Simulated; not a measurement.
`N[SiH](F)[CH2][AlH2]` + `OCF` → `N[SiH](F)OCF` + `[CH3][AlH2]`  (ligand exchange at the Si–C bond)

Program: an electronic-structure code. Geometries: PBE0-D4/def2-TZVP. ΔE: electronic, gas phase. CCSD(T)/CBS is the MP2 limit (def2-TZVPP, def2-QZVPP) plus CCSD(T) − MP2 in def2-TZVPP, frozen cores. This one scheme is used for every species. DFT in def2-TZVPP. B3LYP here is the variant with VWN-RPA as its local correlation; programs differ in this. One conformer a species, not always the lowest. Close contacts that the SMILES don't draw, and that count in the energies: Al···F 2.03 Å in `N[SiH](F)[CH2][AlH2]`.

`N[SiH](F)[CH2][AlH2]`:

Cartesian coordinates in Å:
```
N 1.937 0.792 -0.308
Si 0.471 0.124 -0.809
F -0.818 1.212 -0.478
C -0.216 -1.218 0.208
Al -1.714 -0.040 0.842
H 2.250 0.751 0.647
H 2.429 1.487 -0.843
H 0.436 0.094 -2.285
H 0.468 -1.588 0.972
H -0.571 -2.058 -0.394
H -1.514 0.704 2.232
H -3.157 -0.262 0.217
```

`OCF`:

Cartesian coordinates in Å:
```
O -0.027 -0.804 0.723
C 0.131 0.316 -0.048
F -1.091 0.818 -0.451
H -0.331 -1.530 0.170
H 0.702 0.127 -0.965
H 0.615 1.073 0.571
```

`N[SiH](F)OCF`:

Cartesian coordinates in Å:
```
N 1.214 0.477 1.708
Si -0.180 0.130 0.833
F -1.093 1.396 0.481
O 0.329 -0.453 -0.617
C -0.412 -0.475 -1.774
F -1.427 -1.399 -1.671
H 2.032 0.895 1.298
H 1.219 0.509 2.713
H -1.037 -0.787 1.602
H 0.237 -0.788 -2.594
H -0.881 0.494 -1.978
```

`[CH3][AlH2]`:

Cartesian coordinates in Å:
```
C -0.301 -0.140 -0.831
Al 0.347 0.134 0.988
H -1.362 -0.399 -0.865
H -0.186 0.788 -1.405
H 0.263 -0.910 -1.365
H -0.636 0.641 2.131
H 1.876 -0.114 1.348
```

Q: Is it downhill or uphill in electronic energy at CCSD(T)/CBS, and by how much? (Best estimate.)

A: The calculation gave: Downhill: ΔE = -64.3 kJ/mol.

Q: What do these levels give: PBE0-D4, r2SCAN, B3LYP, SCS-MP2/def2-TZVPP, CCSD/def2-TZVPP, HF/def2-QZVPP? (An estimate is asked.)

A: the program gave: PBE0-D4 -54.9, r2SCAN -60.8, B3LYP -74.4, SCS-MP2/def2-TZVPP -70.7, CCSD/def2-TZVPP -70.3, HF/def2-QZVPP -97.7 kJ/mol.

Largest T1 diagnostic among the species: 0.011.

The D4 term adds +4.2 kJ/mol with B3LYP and +2.2 kJ/mol with PBE0; it sums over pairs of atoms, weighted by their polarisabilities, and B3LYP, whose exchange is more repulsive, gets the larger term. From PBE to PBE0 (25 % exact exchange), in def2-TZVPP and without D4, ΔE moves by −4.5 kJ/mol. In def2-TZVPP, CCSD(T) changes the Hartree–Fock value by +31.5 kJ/mol (the triples alone add +4.9 kJ/mol) and MP2 changes it by +32.2 kJ/mol.

Wall-clock times of runs on species here (6 to 12 atoms): PBE0-D4/def2-TZVPP single point (4 runs), 0.9 to 3.3 s each on 2 to 4 threads; MP2/def2-QZVPP single point (3 runs), 4.3 to 25 s each on 2 to 4 threads; PBE0-D4/def2-TZVP relaxation (4 runs), 4.3 to 51 s each on 2 to 4 threads; CCSD(T)/def2-TZVPP single point (4 runs), 6 s to 5.3 min each on 2 to 4 threads; PBE0-D4/def2-TZVP vibrational analysis (2 runs), 24 to 36 s each on 2 threads; CCSD(T)/def2-QZVPP single point, 6.2 min on 2 threads. They ran on AMD EPYC 9R45 or Arm Neoverse V2 (where recorded). Some hosts were shared, so the times are rough. The program was a development build.
